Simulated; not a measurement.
Correlation energies from several functionals, in hartree. Species: Mg [Ne] 3s2; Mt4+ [Rn] 5f14 6d5; Ni25+ [He] 2s1. Method: non-relativistic Kohn-Sham, LDA (Slater exchange, Perdew-Wang correlation), spin-polarised, spherical densities, point nucleus; computed with a radial shooting solver on a logarithmic mesh with Libxc functionals. Every spin shell is full or empty, so the densities are truly spherical. Functionals are evaluated on that one density, not self-consistently.

functional,Mg,Mt4+,Ni25+
PW92,-0.88730,-11.601,-0.31974
PZ,-0.88472,-11.611,-0.31990
Chachiyo,-0.87014,-11.485,-0.31665
PBE,-0.40822,-7.0139,-0.058845
PBEsol,-0.48288,-7.7932,-0.077737
LYP,-0.46093,-5.9030,-0.092074
P86,-0.46250,-7.8328,-0.18512
PW91,-0.44786,-7.5012,-0.085604
AM05,-0.79765,-11.013,-0.28003
TPSS,-0.41280,-7.0062,-0.057261
SCAN,-0.41097,-7.0563,-0.062084
r2SCAN,-0.41411,-7.0541,-0.062223
B95,-0.46849,-8.8047,-0.11399
Tao-Mo,-0.36802,-6.8917,-0.041618

Timing: 3 timed runs behind this took 0.11 to 0.49 s of wall time each, on one thread (processor not recorded).
